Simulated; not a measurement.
Process, species as SMILES: [OH][Na] (NaOH) → [OH][Na] (NaOH) as doublet, charge -1 (an electron is taken up)

Wanted: adiabatic electron affinity (electronic), in eV. Positive where the reaction releases energy. Set-up: non-relativistic; no spin-orbit coupling; UHF or UKS for open shells; dispersion terms only where a functional's name holds one; six Cartesian d functions in 6-31G* and its kin unless marked 5d. First-principles rows: single points at B3LYP-D3(BJ) geometries. The spin state of an ion or metal species was assumed, not searched.

| species | coefficient | E at B3LYP/6-31G*, Eh | E at B3LYP/def2-TZVPD, Eh |
|---|---|---|---|
| [OH][Na] (NaOH) | +1 | -238.10899 | -238.18080 |
| [OH][Na] (NaOH) as doublet, charge -1 | -1 | -238.12059 | -238.19916 |

 1 Eh = 27.2114 eV.

Problem. Compute it at each level from the table.

Solution. 
- B3LYP/6-31G*: the sum of coefficient times E is 0.01160 Eh, or 0.316 eV. Result: 0.32 eV.
- B3LYP/def2-TZVPD: the sum of coefficient times E is 0.01836 Eh, or 0.500 eV. Result: 0.50 eV.
